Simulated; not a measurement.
The numbers below are computed, except where a source is named.
Q: Isoelectronic series with 4 electrons, each ion in its NIST ground configuration. Code: a radial shooting solver on a logarithmic mesh with Libxc functionals. Model: scalar-relativistic Kohn-Sham, PBE, spin-polarised, spherical densities, point nucleus. Total energies (hartree) and orbital eigenvalues (eV):

ion    configuration  E (hartree)         2s         1s
Er64+       [He] 2s2   -6090.6989  -15896.60  -64787.12
Lu67+       [He] 2s2   -6693.3926  -17533.12  -71229.08
W70+        [He] 2s2   -7332.5770  -19275.13  -78057.96
Ir73+       [He] 2s2   -8010.1140  -21128.64  -85292.62
Hg76+       [He] 2s2   -8728.1133  -23100.50  -92954.42
Rn82+       [He] 2s2  -10295.4556  -27431.50  -109660.2
Ac85+       [He] 2s2  -11150.7193  -29809.92  -118763.9
U88+        [He] 2s2  -12058.4485  -32345.73  -128416.0
Am91+       [He] 2s2  -13022.9540  -35053.03  -138659.8
Cf94+       [He] 2s2  -14049.3337  -37948.54  -149546.5
Md97+       [He] 2s2  -15143.6866  -41052.31  -161137.5

Estimate the row of Bi79+ ([He] 2s2).

A: E (hartree) -9488.9770; 2s -25198.47; 1s -101067.7.

Time and hardware: 12 timed runs behind this took 0.05 s of wall time each, on one thread (processor not recorded).
